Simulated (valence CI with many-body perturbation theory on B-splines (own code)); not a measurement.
Ts78+ in three bases

Calculated by valence CI with perturbative core correlation (CI+MBPT): three valence electrons over a frozen Dirac-Fock core [Kr], a basis of 7 s, 7 p, 8 d, 6 f, 4 g, 1 h functions for each j, with the one-electron correlation potential Σ1, the two-electron term Σ2, the three-electron term Σ3, Breit, model QED; selected CI, second order for the rest, scaled by the run's own slope (own B-spline code, finite nucleus).

The last digits are not significant, and no measured levels were compared; by estimate large intervals hold to a few tenths of a per cent, small ones and those within an open d or f shell to about a per cent. Only levels of the ground parity were solved; by the run's estimate the other parity begins above the list, which can be wrong where configurations are misplaced. The start configuration was taken from a lighter ion of the sequence.

The reference run has the lowest level (4d3/2^3) J=3/2 and an ionisation energy of 6446.11 eV. Its largest variational space holds 3641 state functions.

Levels are named by their leading jj configuration (3d3/2^4 stands for four electrons in 3d with j = 3/2), which in mixed levels can hold well under half, so a name can repeat and another be missing. Letters in brackets count levels of one name in rising energy.

Changed runs:
A. basis 6 s, 6 p, 5 d, 5 f, 1 g
B. basis 5 s, 5 p, 4 d, 4 f

Excitation energies of the reference run in cm⁻¹, and shifts in cm⁻¹:

| Level | Reference | A | B |
| --- | --- | --- | --- |
| (4d3/2^2 4d5/2) J=5/2 [a] | 1552460 | -217 | -639 |
| (4d3/2^2 4d5/2) J=3/2 | 1583740 | -189 | -316 |
| (4d3/2^2 4d5/2) J=9/2 | 1611890 | +13 | +183 |
| (4d3/2^2 4d5/2) J=7/2 | 1617980 | -17 | +101 |
| (4d3/2^2 4d5/2) J=1/2 | 1618100 | -100 | +59 |
| (4d3/2^2 4d5/2) J=5/2 [b] | 1767410 | +116 | +842 |
| Ionisation energy (eV) | 6446.11 | -0.05 | -0.15 |

Cost: 3 timed runs behind this needed 30 to 36 s of wall time each, on one thread of Arm Neoverse V1. The hosts were shared with other jobs.
